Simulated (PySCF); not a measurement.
Compound: Ru(AsH3)2(CO)3, C3H6As2O3Ru (singlet state).
Cartesian coordinates in Å at the PBE0-D3(BJ)/def2-SVP level; atoms count from 1:
```xyz
15
C3H6As2O3Ru angstrom
Ru    -0.006   -0.006    0.004
As    -0.006   -0.004    2.410
H      0.767    1.062    3.152
H      0.531   -1.207    3.151
H     -1.316    0.132    3.152
As     0.009   -0.011   -2.402
H      0.702   -1.136   -3.135
H      0.642    1.145   -3.142
H     -1.303   -0.048   -3.153
C      1.907   -0.001    0.010
O      3.060    0.005    0.013
C     -0.960    1.652   -0.004
O     -1.531    2.654   -0.014
C     -0.971   -1.659    0.004
O     -1.557   -2.653    0.000
```

The calculation used PySCF, TDDFT PBE0/def2-SVPD, vertical, gas phase, core orbitals frozen in the response, def2 core potentials past Kr. Spin–orbit coupling is left out.

Frontier orbitals with the atoms that hold most of them (Löwdin shares over 4%, at most four atoms; ? is withheld):

| orbital | ε (eV) | atoms |
| --- | --- | --- |
| LUMO+2 | -0.33 | C14 21%, C10 20%, C12 20%, O15 13% |
| LUMO+1 | -0.98 | C10 11%, C14 11%, C12 11%, O11 10% |
| LUMO | ? | ? |
| HOMO | -6.05 | Ru1 49%, C14 11%, C10 11%, O15 8% |
| HOMO-1 | -6.07 | Ru1 49%, C12 13%, O13 10%, C10 7% |
| HOMO-2 | -7.82 | Ru1 70%, O13 7%, C12 5% |
| HOMO-3 | -7.82 | Ru1 70%, O11 6%, C10 4%, O15 4% |

Q: Give the leading atoms of the LUMO.

A: Ru1 (bonded to 2 As and 3 C) 36%; As2 (bonded to Ru and 3 H) 12%; As6 (bonded to Ru and 3 H) 12%; H3 (bonded to As) 6%. By element: ruthenium 36%, arsenic 24%, hydrogen 6% or more.

Q: What is the LUMO energy, and the HOMO–LUMO gap?

A: ε(LUMO) = -1.18 eV; the gap is 4.87 eV (0.1789 hartree).

Q: The HOMO–LUMO gap is 4.87 eV. Where does the response calculation put the lowest singlet, and from which orbitals?

A: S1 is at 3.36 eV (f = 0.0000), 1.51 eV below the gap, made of HOMO→LUMO (96%). Without the coupling terms of the response equations the lowest excitation would equal the gap.

For S1 the Löwdin share of ruthenium is 49% in HOMO and 36% in LUMO.

Next come S2 at 3.38 eV (f 0.0000), HOMO-1→LUMO (96%); S3 at 3.69 eV (f 0.0000), HOMO→LUMO+1 (95%); S4 at 3.72 eV (f 0.0000), HOMO-1→LUMO+1 (95%); S5 at 4.40 eV (f 0.0000), HOMO→LUMO+3 (29%), HOMO-1→LUMO+4 (24%), HOMO→LUMO+4 (22%).

Orbitals of the list HOMO-3 to LUMO+2 that lie within 0.01 eV of each other are written together with a slash and their weights summed (≥ marks a lower bound); for degenerate orbitals outside that list single weights are arbitrary.

The TDDFT PBE0/def2-SVPD run behind this (15 atoms in its input) took 6.6 min (wall time) on one thread of Arm Neoverse V1, with a peak memory of 1.7 GiB. The host was shared with other jobs, which can slow a run.
